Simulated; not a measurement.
Reactions of CH7BClNSi, SMILES `[SiH3]NCBCl`.

Isolated molecules relaxed with PBE0-D4/def2-TZVP; ΔE leaves out vibrations. CBS: MP2 limit from def2 TZ/QZ plus the TZ coupled-cluster correction, frozen cores. This one scheme is used for every species, atoms too. Open shells (•) are unrestricted, without spin–orbit coupling. Spin–orbit coupling would lower the free atoms: a little for B, C, Cl, Si. def2 core potentials past Kr. For Br, Ge, In outer-core shells are correlated without core-valence functions, so the limit isn't a true one: a few kJ/mol of doubt a bond, and 10 to 20 or more in all where bonds break to atoms. Scalar relativity is left out up to krypton. Each species was taken in one conformer, which may not be the lowest. Close contacts that the SMILES don't draw, and that count in the energies: H···Si 1.63 Å in `O[SiH]1C[SiH2]1`; O···B 1.66 Å in `BC(O)O`; O···B 1.70 Å in `BC(O)OBCl`.

(1) Order these by ΔE at CCSD(T)/CBS, lowest first. (An estimate is asked.)
A. `[SiH3]NCBCl` → `BN(C)[SiH2]Cl`
B. `[SiH3]NCBCl` + `[GeH3][Br]` → `ClBBr` + `[SiH3]N[CH2][GeH3]`
C. `[SiH3]NCBCl` + `[OH][InH2]` → `[SiH3][O][InH2]` + `NCBCl`
D. `[SiH3]NCBCl` + `CB(O)[SiH3]` → `CB([SiH3])BCl` + `OCN[SiH3]`
E. `[SiH3]NCBCl` + `O[SiH]1C[SiH2]1` → `ClB[SiH]1C[SiH2]1` + `OCN[SiH3]`
F. `[SiH3]NCBCl` + `BC(O)O` → `BC(O)OBCl` + `CN[SiH3]`
G. `[SiH3]NCBCl` → B• + C• + Cl• + 7 H• + N• + Si•
H. `[SiH3]NCBCl` + `C[O][AlH][SH]` → `C[O][AlH][S][SiH3]` + `NCBCl`

Largest T1 diagnostic: 0.017, for `[OH][InH2]`.

Results:

(1) A (-159.8 kJ/mol), F (-127.2 kJ/mol), C (-70.8 kJ/mol), H (-24.7 kJ/mol), B (+18.1 kJ/mol), E (+109.8 kJ/mol), D (+201.2 kJ/mol), G (+4132.6 kJ/mol).

Wall-clock times of runs on species here (4 to 13 atoms): PBE0-D4/def2-TZVP relaxation (18 runs), 4.6 to 81 s each; PBE0-D4/def2-TZVP vibrational analysis (14 runs), 21 s to 3.1 min each. They ran on 2 to 4 threads of various AMD EPYC, Arm Neoverse and Intel Xeon processors (where recorded). Some hosts were shared, so the times are rough. The program was a development build.
